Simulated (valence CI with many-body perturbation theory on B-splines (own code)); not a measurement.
## Fr LV: fill in the table

Calculated by configuration interaction combined with many-body perturbation theory (CI+MBPT): five valence electrons over a frozen Dirac-Fock core [Ar] 3d10, a basis of 11 s, 11 p, 10 d, 8 f, 5 g, 2 h functions for each j, with the one-electron correlation potential Σ1, the two-electron term Σ2, the three-electron term Σ3, Breit, model QED; selected CI, second order for the rest, scaled by the run's own slope (own B-spline code, finite nucleus).

No measured spectrum was set against this ion. As an estimate, large intervals hold to a few tenths of a per cent, small ones and those within an open d or f shell to about a per cent. Among the levels kept, up to 2100 cm⁻¹ of a level comes from second order outside the variational space, and about a tenth of that is noise between levels of different J, which matters for small intervals.

| Level | E (Ry) |
| --- | --- |
| (4s^2 4p1/2^2 4p3/2) J=3/2 | 0.000 |
| (4s^2 4p1/2^2 4d3/2) J=3/2 | ? |
| (4s^2 4p1/2 4p3/2^2) J=3/2 | 16.186 |
| (4s^2 4p1/2 4p3/2^2) J=5/2 | ? |
| (4s^2 4p1/2 4p3/2^2) J=1/2 | 17.325 |
| (4s^2 4p1/2^2 4d5/2) J=5/2 | 18.944 |
| (4s 4p1/2^2 4p3/2^2) J=5/2 | 26.040 |
| (4s 4p1/2^2 4p3/2^2) J=1/2 | 27.448 |
| (4s 4p1/2^2 4p3/2^2) J=3/2 | 27.594 |
| (4s^2 4p1/2 4p3/2 4d3/2) J=5/2 [a] | 30.892 |
| (4s^2 4p1/2 4p3/2 4d3/2) J=3/2 [a] | ? |
| (4s^2 4p1/2 4p3/2 4d3/2) J=1/2 [a] | ? |
| (4s^2 4p1/2 4p3/2 4d3/2) J=7/2 | 31.410 |
| (4s^2 4p1/2 4p3/2 4d3/2) J=5/2 [b] | 32.775 |
| (4s^2 4p1/2 4p3/2 4d3/2) J=3/2 [b] | 32.949 |
| (4s^2 4p1/2 4p3/2 4d3/2) J=1/2 [b] | ? |
| (4s^2 4p3/2^3) J=3/2 | 33.602 |
| (4s^2 4p1/2 4p3/2 4d5/2) J=7/2 [a] | ? |
| (4s^2 4p1/2 4p3/2 4d5/2) J=9/2 | 34.944 |
| (4s^2 4p1/2 4p3/2 4d5/2) J=3/2 [a] | 34.959 |

Levels are named by their leading jj configuration (3d3/2^4 stands for four electrons in 3d with j = 3/2), which in mixed levels can hold well under half, so a name can repeat and another be missing. Letters in brackets count levels of one name in rising energy.

**Question.** The levels stand in rising order. What does the calculation give for the missing energies?

**Answer.** (4s^2 4p1/2^2 4d3/2) J=3/2 14.799; (4s^2 4p1/2 4p3/2^2) J=5/2 16.684; (4s^2 4p1/2 4p3/2 4d3/2) J=3/2 [a] 30.962; (4s^2 4p1/2 4p3/2 4d3/2) J=1/2 [a] 30.969; (4s^2 4p1/2 4p3/2 4d3/2) J=1/2 [b] 33.031; (4s^2 4p1/2 4p3/2 4d5/2) J=7/2 [a] 34.374.

Timing: the calculation behind this needed 3.7 min of wall time on one thread of Intel Xeon 6975P-C (Granite Rapids). The host was shared with other jobs.
